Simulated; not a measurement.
Species: C3H4Si, SMILES `C1=C[SiH]=C1` (charge 0, multiplicity 3).

### Question
Give a relaxed geometry from B3LYP-D3(BJ)/def2-TZVP.

### Answer
One answer among several that fit: the end point of this relaxation (other conformers can exist; outside a Z-matrix the atoms follow the SMILES, hydrogens last).
Z-matrix (Å, degrees):
```
C
H 1 1.0894
C 1 1.4028 2 126.14
H 3 1.0785 1 127.58 2 1.73
C 1 1.4028 2 126.14 3 -178.72
H 5 1.0785 1 127.58 2 -1.73
Si 5 1.8767 6 143.39 1 178.00
H 7 1.4964 5 118.33 6 67.09
```
